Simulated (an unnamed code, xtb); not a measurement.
One start, two levels: C2H8FSi2 (charge +1), drawn as C[SiH+][SiH2]CF.

```xyz
13

C     -0.3219     1.7418    -1.4956
Si     0.8643     0.5598    -0.6709
Si    -0.2706    -1.1668     0.1754
C     -0.2120    -1.5083     2.0090
F     -0.9733     1.0967    -2.5293
H     -1.0661     2.0965    -0.7533
H      0.2413     2.6085    -1.8978
H      1.5712     1.2551     0.4148
H      1.8378     0.0717    -1.6588
H     -1.0695    -2.0273    -0.7093
H      0.4345    -0.7553     2.5047
H      0.2017    -2.5229     2.1824
H     -1.2372    -1.4495     2.4283
```
Charge +1, spin multiplicity 1.

With GFN2-xTB as run in xtb the first stationary point (minimum) lies 9.93 kcal/mol below the start; the intended bonds are there; point group C1.

**Question.** What does PBE-D3(BJ)/def2-TZVP, restricted (unnamed code) give from the same start?

**Answer.** A different structure: the first stationary point (minimum) lies 21.8 kcal/mol below the start; it rearranges (formed Si3–F5), SMILES C[Si@H]1[F+]C[SiH2]1; point group C1.
Distances (Å): C1–Si2 1.935, C1–F5 1.569, C1–H6 1.095, C1–H7 1.095, Si2–Si3 2.349, Si2–H8 1.486, Si2–H9 1.485, Si3–C4 1.841, Si3–F5 1.886, Si3–H10 1.487, C4–H11 1.098, C4–H12 1.104, C4–H13 1.101; angles (°): Si2–C1–F5 99.8, Si2–C1–H6 119.0, Si2–C1–H7 118.3, F5–C1–H6 101.7, F5–C1–H7 101.9, H6–C1–H7 111.7, C1–Si2–Si3 78.3, C1–Si2–H8 111.7, C1–Si2–H9 112.0, Si3–Si2–H8 116.3, Si3–Si2–H9 117.0, H8–Si2–H9 115.6, Si2–Si3–C4 125.2, Si2–Si3–F5 78.1 (the first ones only). PBE-D3(BJ): Another start of this set ends 51.7 kcal/mol lower at this level (bonds 5 C–H, 3 C–Si, 1 F–Si, 4 H–Si, 1 Si–Si; C1). Bonds are judged by distance (1.2 times the sum of covalent radii, 1.32 for bridging hydrogen, 1.5 where pieces are held stiffly; atoms across a flat four-ring of two O, N, S or halogen bridges, and doubly bridged s-block atoms, are not joined).
